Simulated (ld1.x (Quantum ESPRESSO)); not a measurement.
## Fe (Z = 26): excitation energies, all-electron against TM

- Element: iron (Fe)
- Generator: ld1.x (Quantum ESPRESSO) 7.5
- Type: norm-conserving Troullier–Martins (Kleinman–Bylander form)
- Functional: PBEsol
- Relativity: fully relativistic
- Frozen core: [Ar]
- Valence charge: 8
- Reference configuration: 3d5 4s0 4p0 (charge +3)
- Partial waves: 4s (bound, empty): rc 1.60 bohr; 3d (bound): rc 1.40 bohr; 4p (bound, empty): rc 1.80 bohr
- Local potential: the p channel
- Core correction: none

Open shells are filled in proportion to 2j + 1 (rel_dist='average').

Energies are relative to the spin-unpolarised reference configuration 3d5 4s0 4p0; without spin polarisation the order of configurations can differ from experiment. The p channel is local and has no spin–orbit splitting in the pseudo-atom.

```
valence configuration  charge  ΔE all-electron (eV)  error AE − PS (meV)
          3d6 4s2 4p0       0               -59.047                  -62
          3d6 4s1 4p0      +1               -50.302                 -263
          3d6 4s0 4p0      +2               -34.187                 -471
          3d4 4s0 4p0      +4                53.049                 -545
          3d5 4s2 4p1       0               -50.272                 +449
        3d6 4s1.5 4p0    +0.5               -55.553                 -154
          3d7 4s0 4p0      +1               -52.455                -1386
```

Levels in the configuration 3d6 4s2 4p0:

| level | all-electron (eV) | pseudo (eV) |
| --- | --- | --- |
| 3d j=3/2 | -7.621 | -6.964 |
| 3d j=5/2 | -7.469 | -6.817 |
| 4s j=1/2 | -5.310 | -5.475 |

ld1.x printed “convergence not achieved” for 4 of the counted tests; their residual had stalled under 1e-8, short of the target of 1e-14.

Time and hardware: the calculation behind this needed 3.1 s of wall time on one thread (processor not recorded).
